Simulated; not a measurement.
CH5Si, charge +1, singlet, at a GFN2-xTB geometry (a state made from the parent by changing its charge). Base run: the program with HF/aug-cc-pVDZ.

Geometry (Å):
```xyz
7

C     -1.1948    -0.1773    -0.0048
Si     0.6517     0.0956     0.0016
H     -1.6914     0.4302    -0.7680
H     -1.4533    -1.2244    -0.1986
H     -1.6439     0.0946     0.9550
H      1.2308     1.4334     0.0363
H      1.6021    -1.0090    -0.0188
```
Charge +1, spin multiplicity 1.
All else is at the program's defaults.
Base energy -329.41977 Eh.

Each row names what was changed in the base input (with any setting that the change needs).

```json
[
 {"change": "base", "ΔE vs base (kcal/mol)": "0.000", "<S^2>": "0.000"},
 {"change": "charge = 0; multiplicity = 2", "ΔE vs base (kcal/mol)": "?", "<S^2>": "?"},
 {"change": "charge = 2; multiplicity = 2", "ΔE vs base (kcal/mol)": "416.1", "<S^2>": "0.763"},
 {"change": "reference = unrestricted", "ΔE vs base (kcal/mol)": "0.000", "<S^2>": "0.000"},
 {"change": "charge = 2; multiplicity = 4", "ΔE vs base (kcal/mol)": "?", "<S^2>": "?"},
 {"change": "charge = 2; multiplicity = 2; reference = restricted open-shell", "ΔE vs base (kcal/mol)": "418.6", "<S^2>": "0.750"},
 {"change": "charge = 2; multiplicity = 4; reference = restricted open-shell", "ΔE vs base (kcal/mol)": "530.5", "<S^2>": "3.750"},
 {"change": "charge = 3; multiplicity = 1", "ΔE vs base (kcal/mol)": "1059.3", "<S^2>": "0.000"},
 {"change": "charge = 1; multiplicity = 3", "ΔE vs base (kcal/mol)": "110.5", "<S^2>": "2.012"},
 {"change": "charge = 0; multiplicity = 2; reference = restricted open-shell", "ΔE vs base (kcal/mol)": "?", "<S^2>": "0.750"},
 {"change": "charge = 1; multiplicity = 5", "ΔE vs base (kcal/mol)": "272.8", "<S^2>": "6.020"}
]
```

Question: What belongs in the gaps?

Answer: 
- charge = 0; multiplicity = 2, ΔE vs base (kcal/mol): -149.1
- charge = 0; multiplicity = 2, <S^2>: 0.768
- charge = 2; multiplicity = 4, ΔE vs base (kcal/mol): 525.4
- charge = 2; multiplicity = 4, <S^2>: 3.772
- charge = 0; multiplicity = 2; reference = restricted open-shell, ΔE vs base (kcal/mol): -146.6

All states are at the same geometry, so the differences are vertical. Another spin state of an ion may lie lower. Anions depend strongly on diffuse functions, and one that lies above the neutral species isn't bound at this level. A row whose <S^2> is well above S(S+1) is a mixture of spin states.
